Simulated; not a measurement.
Program: an electronic-structure code. Geometries: PBE0-D4/def2-TZVP. ΔE: electronic, gas phase. CCSD(T)/CBS adds triple-zeta CCSD(T) − MP2 to the extrapolated MP2 energy (def2 sets, frozen cores). DFT in def2-TZVPP. For Ge outer-core shells are correlated without core-valence functions, which leaves a few kJ/mol of doubt a bond. Scalar relativity is left out up to krypton. One conformer a species, not always the lowest.

`BC([SiH3])Cl` + `[SiH3][SiH2][GeH3]` → `[SiH3][SiH2][SiH2][GeH3]` + `BCCl`  (formal exchange of groups at the Si–C bond)

```
    level  ΔE (kcal/mol)
revPBE-D4           -2.0
     PBE0           -2.2
```

Question: What does CCSD(T)/CBS give? (Best estimate.)

Answer: The calculation gave: -0.3 kcal/mol. The listed levels differ from it by -1.7, -1.9 kcal/mol.

Question: What do rigid-rotor, harmonic-oscillator terms from PBE0-D4/def2-TZVP frequencies (298.15 K, 1 bar) make of the CCSD(T)/CBS value? (Best estimate.)

Answer: The calculation gave: ΔZPE = +1.0 kcal/mol, ΔH = +1.0 kcal/mol, ΔS = 12 J/(mol·K), ΔG = +0.1 kcal/mol. Modes under 50 cm⁻¹ make the entropy rough.

Largest T1 diagnostic among the species: 0.013.

Leaving LDA and LC-ωPBE aside and taking each functional with its dispersion term where it has one, the values, not all of them listed here, spread over 3.2 kcal/mol, from HSE06-D4 to ωB97M-V. LDA lies +1.5 kcal/mol from PBE without D4.

CCSD(T)/CBS has its own doubt, a few kJ/mol and more with outer-core shells, so smaller differences from it don't rank the levels.

Wall times of runs on species here (7 to 14 atoms): revPBE-D4/def2-TZVPP single point (4 runs), 1.4 to 4.8 s each; PBE0-D4/def2-TZVPP single point (4 runs), 1.8 to 7.5 s each; wB97M-V/def2-TZVPP single point (4 runs), 7 to 25 s each; PBE0-D4/def2-TZVP vibrational analysis (4 runs), 53 s to 4.4 min each. They ran on 2 to 8 threads of various Arm Neoverse and Intel Xeon processors. The hosts were shared, and the program was a development build.
